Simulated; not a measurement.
Charge is removed step by step from the 6p3/2 level of Ds, starting from [Hg] 5f14 6p(1/2: 2, 3/2: 4) 6d9 7s1. All-electron calculation, Dirac Kohn-Sham, PBE, spin-unpolarised, spherical densities, point nucleus; open shells fill j = l - 1/2 first. Program: a radial shooting solver on a logarithmic mesh with Libxc functionals. At the starting occupation the eigenvalue is -45.128 eV. Estimate the energy to remove one whole electron from this level, the eigenvalue at the end, and how far E(n) bends from a straight line.

Answer. Delta-SCF 50.703 eV; final eigenvalue -56.594 eV; the deviation from the straight line is -1.436 eV at 0.5 electron removed, the largest on the grid computed. Slater's transition state (half an electron removed) gives 50.625 eV. Integrating minus the eigenvalue over the occupation (Janak's theorem) gives 50.703 eV. The mean slope of the eigenvalue, de/dn, is 11.5 eV per electron.

Timing: 5 timed runs behind this needed 0.2 to 0.21 s of wall time each (median 0.2 s), on one thread (processor not recorded).
